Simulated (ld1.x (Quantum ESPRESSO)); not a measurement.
# Building the ultrasoft potential for Po (PBEsol, scalar-relativistic).

```
Element                 : polonium (Po)
Generator               : ld1.x (Quantum ESPRESSO) 7.5
Type                    : ultrasoft
Functional              : PBEsol
Relativity              : scalar-relativistic
Frozen core             : [Xe] 4f14 5d10
Valence charge          : 6
Reference configuration : 6s2 6p4
Partial waves           : 6s (bound): rcut 1.75, rcutus 2.10 bohr; 6s channel at 2 Ry: rcut 1.75, rcutus 2.10 bohr; 6p (bound): rcut 2.30, rcutus 2.55 bohr; 6p channel at 0.05 Ry: rcut 2.30, rcutus 2.55 bohr
Local potential         : all-electron potential smoothed inside 2.50 bohr (lloc = -1)
Core correction         : a·sin(br)/r model core, default radius (core density twice the valence density)
Augmentation charge     : built from norm-conserving waves at rcut, not smoothed further
```

* Cutoffs needed: 8 Ry and 15 Ry (the cutoffs (Ry, on a coarse ladder) from which the occupation-weighted sum of valence levels, in a spherical-Bessel basis at the reference potential, stays within 10 and 1 mRy of its value at 400 Ry)
* Ghost test: no extra level below or beside the all-electron valence levels (s, p, d, f tested) (spherical-Bessel basis up to 400 Ry, 20 bohr box)
* Largest excitation error: -465 meV (all-electron minus pseudo) for 6s2 6p0, out of 7 test configurations
* Lowest eigenvalue of the overlap operator: 0.42 (s channel)

Cost: the run behind this took 2.1 s on one thread (processor not recorded).
